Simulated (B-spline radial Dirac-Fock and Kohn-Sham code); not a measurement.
# The Rf atom: differential elastic cross section for electrons at 6.82 keV

These are calculated numbers from a radial atomic solver; the model is relativistic (Dirac) partial waves in the static field of the Dirac-Fock atom with Furness-McCarthy exchange, without polarisation or absorption potentials.

| θ (°) | dσ/dΩ (a₀²/sr) | Sherman function |
| --- | --- | --- |
| 0 | 429 | 0.000 |
| 0.5 | 404 | 0.000 |
| 1 | 341 | 0.000 |
| 2 | 197 | 0.000 |
| 4 | 60.0 | 0.000 |
| 8 | 10.2 | 0.001 |
| 12 | 3.08 | 0.000 |
| 16 | 1.40 | -0.006 |
| 24 | 0.474 | -0.015 |
| 32 | 0.212 | 0.015 |
| 45 | 0.0808 | 0.084 |
| 60 | 0.0364 | -0.103 |
| 75 | 0.0278 | -0.193 |
| 90 | 0.0244 | 0.087 |
| 105 | 0.0148 | 0.411 |
| 120 | 0.00628 | 0.281 |
| 135 | 0.0130 | -0.439 |
| 150 | 0.0382 | -0.249 |
| 165 | 0.0675 | -0.103 |
| 180 | 0.0805 | 0.000 |

The total elastic cross section is 4.84 a₀², the first transport cross section 0.375 a₀² and the second, weighted with (3/2) sin²θ, 0.490 a₀². The mean deflection is ⟨1 − cos θ⟩ = 0.0775, and 2.7 % of the collisions scatter beyond 90°.

On this grid of angles the cross section has a minimum near 120°.
